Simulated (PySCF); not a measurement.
# Finite-field polarisability of Pt²⁺ (platinum, charge +2)

[Xe] 4f14 5d8, high-spin 3F determinant. Computed with PySCF 2.14 in aug-cc-pwCVDZ-PP with ECP60MDF, with scalar relativity through the core potential. Frozen: 5s2 5p6. Energy changes in a uniform field (μhartree):

```json
{"axis": "x", "F (au)": "0.0049", "HF": "-100.529", "MP2": "-103.193", "CCSD": "-103.526", "CCSD(T)": "-104.373"}
{"axis": "x", "F (au)": "0.0098", "HF": "-402.165", "MP2": "-412.829", "CCSD": "-414.162", "CCSD(T)": "-417.552"}
{"axis": "y", "F (au)": "0.0049", "HF": "-100.529", "MP2": "-103.193", "CCSD": "-103.526", "CCSD(T)": "-104.373"}
{"axis": "y", "F (au)": "0.0098", "HF": "-402.165", "MP2": "-412.829", "CCSD": "-414.162", "CCSD(T)": "-417.552"}
{"axis": "z", "F (au)": "0.0049", "HF": "-100.529", "MP2": "-103.193", "CCSD": "-103.526", "CCSD(T)": "-104.373"}
{"axis": "z", "F (au)": "0.0098", "HF": "-402.165", "MP2": "-412.829", "CCSD": "-414.162", "CCSD(T)": "-417.552"}
```

Task: Derive α along x at CCSD(T) from the two fields.

Result: With ΔE = −αF²/2 − γF⁴/24, α = −(16 ΔE(F) − ΔE(2F))/(6F²) = 8.694 bohr³.

Task: And the mean polarisability at each level?

Result: HF 8.374, MP2 8.595, CCSD 8.623, CCSD(T) 8.694 bohr³.

Spin-orbit coupling, absent here, splits the open shell strongly.

A double-zeta set is small for polarisabilities.
